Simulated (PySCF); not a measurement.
# Static response to an electric field

InMe2(sacsac), C7H13InS2.
Geometry (PBE0-D3(BJ)/def2-SVP, Å), atoms numbered from 1 in this order:
```xyz
23
C7H13InS2 angstrom
In     2.0390    0.0798    0.1893
C      1.8855   -0.8413    2.1366
H      0.8239   -0.9155    2.4135
H      2.4129   -0.2491    2.8987
H      2.3176   -1.8528    2.1155
C      3.6594    0.8234   -1.0266
H      3.3423    0.8514   -2.0786
H      4.5526    0.1887   -0.9370
H      3.9230    1.8441   -0.7122
S      0.2574    1.9506    0.1716
C     -1.2714    1.2313    0.1895
C     -2.3857    2.1543    0.6133
C     -1.6827   -0.0567   -0.1858
C     -1.0753   -1.1021   -0.8909
C     -1.9971   -2.2018   -1.3495
S      0.5386   -1.3389   -1.3529
H     -2.9450    1.7028    1.4487
H     -2.0019    3.1309    0.9311
H     -3.0984    2.2994   -0.2145
H     -2.7562   -0.2163   -0.0337
H     -3.0046   -1.8249   -1.5774
H     -2.0899   -2.9495   -0.5433
H     -1.5868   -2.7184   -2.2271
```

Level: PBE0/def2-SVPD (PySCF), static field, nuclei fixed, core orbitals frozen in the response. The polarisability tensor in these axes (au):

```
x   197.16   2.77  -4.28
y     2.77 182.42  19.69
z    -4.28  19.69 144.83
```

Give the principal values, the mean and the anisotropy Δα = √{½[(α1 − α2)² + (α2 − α3)² + (α1 − α3)²]}.

Principal values 135.99, 190.73 and 197.69 au; mean 174.80 au = 25.90 Å³ = 28.82 × 10⁻⁴⁰ C²·m²/J; Δα = 58.53 au (33 % of the mean).

What is the dipole moment, and where does it point?

(-2.88, -0.46, 0.53) D, 2.97 D in size, pointing from the negative to the positive side. Measured along this direction, the outermost atoms are H8 at the negative end and H21 and H17 at the positive end.

What molar refraction does this α imply?

Lorentz–Lorenz: R = (4π/3)N_A α = 2.5225 cm³/(mol·Å³) × 25.90 Å³ = 65.3 cm³/mol, in the limit of long wavelengths.

Refractivity n − 1 of an ideal gas of it at 350 K and 1 atm, from the electronic α?

N = p/kT = 2.0968 × 10¹⁹ cm⁻³, so n − 1 = 2π × N × 25.90 × 10⁻²⁴ cm³ = 3413 × 10⁻⁶ at long wavelengths.

Rayleigh depolarisation ratio (linearly polarised light, static tensor)?

ρ = 3Δα²/(45ᾱ² + 4Δα²) = 10275.9/(1375032 + 13701.2) = 0.0074.

Find the Langevin capture rate constant for H3+ (3.023 u) meeting this molecule (275.950 u), k = 2.342 × 10⁻⁹ cm³/s × √(α in Å³ / reduced mass in u).

The reduced mass is 2.99 u, so k = 6.89 × 10⁻⁹ cm³/s. The formula leaves out the permanent dipole, which adds to the capture rate.

Sum over states: ᾱ = Σ f/ω², ω in Eh. What share falls to these 10 lowest TDDFT singlets (eV, f)? 2.86, 0.0002; 2.98, 0.0665; 3.52, 0.0077; 3.89, 0.0859; 5.00, 0.1272; 5.39, 0.0149; 5.44, 0.0675; 5.78, 0.0380; 5.87, 0.0044; 5.95, 0.1145.

They add up to 19.40 au, 11.1 % of the 174.80 au; the largest single term is 5.54 au, from the state at 2.98 eV. Terms in order: 0.02, 5.54, 0.46, 4.21, 3.77, 0.38, 1.69, 0.84, 0.10, 2.40 au. Higher excitations give the rest. The strengths listed sum to 0.527.

Geometry: PBE0-D3(BJ)/def2-SVP, one conformer, isolated molecule. Atoms past krypton carry effective core potentials; spin–orbit coupling is left out.

The run behind these numbers computed excited states as well. The run took 3.6 min (with the writing of density and orbital grids) on an Arm Neoverse V1 with one thread, no GPU (shared host), and the process peaked at 1.7 GiB of memory.
